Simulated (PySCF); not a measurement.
BAt⁺: frontier orbitals

PBEsol at R = 2.062 Å; PySCF, scalar-relativistic core potentials, basis sets B def2-SVP, At def2-SVP with ECP60. State: ²Σ⁺ (doublet), unpaired electrons σ ↑. Only the outer orbitals are listed, counted within each symmetry, core potentials removing the inner ones.

| spin | orbital | occ. | ε (eV) | on B (%) | main shells (%) |
| --- | --- | --- | --- | --- | --- |
| α | 5σ | 1 | -27.25 | 7 | 92 At s |
| α | 6σ | 1 | -18.27 | 55 | 52 B s, 38 At p |
| α | 3π | 1 | -14.04 | 21 | 78 At p, 21 B p |
| α | 3π | 1 | -14.04 | 21 | 78 At p, 21 B p |
| α | 7σ | 1 | -13.88 | 77 | 43 B p, 34 B s, 23 At p |
| α | 4π | 0 | -10.28 | 75 | 75 B p, 22 At p |
| α | 4π | 0 | -10.28 | 75 | 75 B p, 22 At p |
| α | 8σ | 0 | -6.33 | 49 | 43 At p, 43 B p, 12 At d |
| β | 5σ | 1 | -27.19 | 7 | 92 At s |
| β | 6σ | 1 | -17.73 | 47 | 46 At p, 39 B s |
| β | 3π | 1 | -13.93 | 13 | 86 At p, 13 B p |
| β | 3π | 1 | -13.93 | 13 | 86 At p, 13 B p |
| β | 7σ | 0 | -11.34 | 80 | 58 B s, 21 At p, 21 B p |
| β | 4π | 0 | -9.22 | 81 | 82 B p, 14 At p |
| β | 4π | 0 | -9.22 | 81 | 82 B p, 14 At p |

Question: Which are the highest filled and the lowest empty level, where do they sit, and how wide is the gap?

Answer: Highest filled α 7σ at -13.88 eV (in %: 43 B p, 34 B s, 23 At p); lowest empty β 7σ at -11.34 eV (in %: 58 B s, 21 At p, 21 B p); the gap at PBEsol is 2.54 eV.

```
bond order (Mayer)                                                                                                 : 2.08
⟨S²⟩                                                                                                               : 0.772
charge on B (Mulliken, basis-dependent)                                                                            : 0.37
charge on B (Löwdin, basis-dependent)                                                                              : 0.17
dipole moment (positive dipole points towards At; it is taken about the centre of mass and depends on that origin) : -2.58 D
```

These are scalar-relativistic numbers at best; spin–orbit coupling would shift them, the dissociation energy most. The state is the lowest determinant that a PBE0 search found; another state may lie lower at other levels.
